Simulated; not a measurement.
Results at the PBE0-D4/def2-TZVP geometry: size of the dipole moment (ωB97M-V/def2-TZVPP) 0.74 D; HOMO–LUMO gap (ωB97M-V/def2-TZVPP) 8.82 eV; HOMO–LUMO gap (PBE0/def2-TZVPP) 4.70 eV.

(1) Which molecule gave them?
A. `FC/C=C/Br`
B. `FC(Br)(I)I`
C. `C=C(F)Br`
D. `FC(F)CBr`

## Answers

(1) B. The others give `FC(F)CBr`: 2.91, 12.32, 7.97; `FC/C=C/Br`: 1.63, 11.18, 6.90; `C=C(F)Br`: 1.25, 11.78, 7.42.

Wall times of runs on species here: PBE0-D4/def2-TZVP vibrational analysis (2 runs), 57 s to 1.9 min each. They ran on 4 threads of AMD EPYC 7B13 or AMD EPYC 9R45. Shared hosts; development build.
